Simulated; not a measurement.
Task: Lv3+, 113 electrons, occupied as [Rn] 5f14 6d(3/2: 4, 5/2: 5) 7s2 7p(1/2: 2, 3/2: 0) (not the ground configuration). Calculated with a radial shooting solver on a logarithmic mesh with Libxc functionals: Dirac Kohn-Sham, relativistic LDA (MacDonald-Vosko exchange, VWN5 correlation), spin-unpolarised, spherical densities, finite nucleus; Fermi nuclear charge, rms radius 6.12 fm (estimated from 0.836 A^(1/3) + 0.57 fm). Some entries of the table are withheld. Estimate them.

orbital  occ.  eigenvalue (hartree)  <1/r> (bohr^-1)  <r^2> (bohr^2)
1s1/2       2             -7680.933            202.7       0.0001254
2s1/2       2             -1590.193              (1)        0.001767
2p1/2       2             -1555.009            56.29        0.001114
2p3/2       4             -1076.016            29.88        0.002258
3s1/2       2             -431.2159            19.08         0.01177
3p1/2       2             -413.0548              (2)         0.01017
3p3/2       4             -296.2678              (3)         0.01613
3d3/2       4             -267.0365              (4)         0.01173
3d5/2       6             -247.8759              (5)         0.01322
4s1/2       2             -126.4616            8.072         0.05286
4p1/2       2             -117.2939            8.043         0.05084
4p3/2       4             -83.56912            5.652         0.07456
4d3/2       4             -69.16367            5.492         0.07015
4d5/2       6             -63.90257            5.144         0.07674
4f5/2       6             -44.93907            4.941         0.06474
4f7/2       8             -43.36492            4.812         0.06760
5s1/2       2             -35.02558            3.742          0.2013
5p1/2       2             -30.80176            3.655             (6)
5p3/2       4             -20.83607            2.725             (7)
5d3/2       4             -14.64802              (8)          0.3306
5d5/2       6             -13.26513              (9)          0.3616
6s1/2       2              -7.98109             (10)          0.7977
6p1/2       2              -6.36480            1.594          0.8886
5f5/2       6              -5.83922            2.047          0.4645
5f7/2       8              -5.52528            1.993          0.4863
6p3/2       4              -4.07251            1.203           1.361
6d3/2       4              -2.13368           0.9785           2.009
6d5/2       5              -1.91834           0.9146           2.264
7s1/2       2              -1.75101           0.6972           3.934
7p1/2       2              -1.32266           0.6115           5.006
7p3/2       0              -0.97842           0.4747           7.778

Result: 
(1) 2s1/2 <1/r> (bohr^-1): 55.07
(2) 3p1/2 <1/r> (bohr^-1): 19.28
(3) 3p3/2 <1/r> (bohr^-1): 12.24
(4) 3d3/2 <1/r> (bohr^-1): 12.15
(5) 3d5/2 <1/r> (bohr^-1): 11.19
(6) 5p1/2 <r^2> (bohr^2): 0.2067
(7) 5p3/2 <r^2> (bohr^2): 0.2986
(8) 5d3/2 <1/r> (bohr^-1): 2.531
(9) 5d5/2 <1/r> (bohr^-1): 2.386
(10) 6s1/2 <1/r> (bohr^-1): 1.696

Timing: the calculation behind this took 0.29 s of wall time on one thread (processor not recorded).
